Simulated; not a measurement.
All-electron atom: Tm4+ in [Xe] 4f11.

All-electron calculation, Dirac Kohn-Sham, PBE, spin-unpolarised, spherical densities, finite nucleus; open shells fill j = l - 1/2 first; Fermi nuclear charge, rms radius 5.2256 fm. Program: a radial shooting solver on a logarithmic mesh with Libxc functionals.

Energy parts (eV):
part                      energy
total                 -369460.29
kinetic                409031.43
electron-nucleus      -912217.23
Hartree                141479.42
exchange-correlation    -7753.91

Orbitals (lengths in bohr, moments of r in powers of bohr; <r^-3> diverges for s and p1/2):
| orbital | occ. | eigenvalue (eV) | <r^-3> | small-component weight |
|---|---|---|---|---|
| 1s1/2 | 2 | -59257.23 | - | 6.68e-02 |
| 2s1/2 | 2 | -10038.35 | - | 1.50e-02 |
| 2p1/2 | 2 | -9571.603 | - | 1.50e-02 |
| 2p3/2 | 4 | -8591.560 | 12820 | 1.38e-02 |
| 3s1/2 | 2 | -2300.383 | - | 4.84e-03 |
| 3p1/2 | 2 | -2094.752 | - | 4.78e-03 |
| 3p3/2 | 4 | -1887.855 | 2813 | 4.42e-03 |
| 3d3/2 | 4 | -1536.622 | 480.0 | 4.30e-03 |
| 3d5/2 | 6 | -1491.420 | 417.8 | 4.20e-03 |
| 4s1/2 | 2 | -498.1217 | - | 1.57e-03 |
| 4p1/2 | 2 | -415.3056 | - | 1.48e-03 |
| 4p3/2 | 4 | -368.3150 | 639.5 | 1.35e-03 |
| 4d3/2 | 4 | -231.8554 | 94.15 | 1.17e-03 |
| 4d5/2 | 6 | -223.2504 | 80.50 | 1.13e-03 |
| 5s1/2 | 2 | -101.2072 | - | 3.44e-04 |
| 5p1/2 | 2 | -77.3431 | - | 2.83e-04 |
| 5p3/2 | 4 | -70.5118 | 92.19 | 2.51e-04 |
| 4f5/2 | 6 | -57.2782 | 13.10 | 7.41e-04 |
| 4f7/2 | 5 | -55.9302 | 12.56 | 7.26e-04 |
| 5d3/2 | 0 | -38.7275 | 8.070 | 1.42e-04 |
| 5d5/2 | 0 | -38.0023 | 6.883 | 1.37e-04 |
| 6s1/2 | 0 | -33.9405 | - | 8.22e-05 |
| 6p1/2 | 0 | -27.5913 | - | 6.82e-05 |
| 6p3/2 | 0 | -26.1959 | 19.44 | 6.40e-05 |

The highest occupied level is 4f7/2 at -55.930 eV. The electron density at the nucleus is 9.497e+05 e/bohr^3. The density falls to 0.001 e/bohr^3 at r = 2.96 bohr. Summed over all electrons, <r^2> = 29.91 bohr^2, which gives a Langevin (diamagnetic) susceptibility term of -23.7 x 10^-6 cm^3/mol.

The calculation behind this took 0.16 s (wall time) on one thread (processor not recorded).
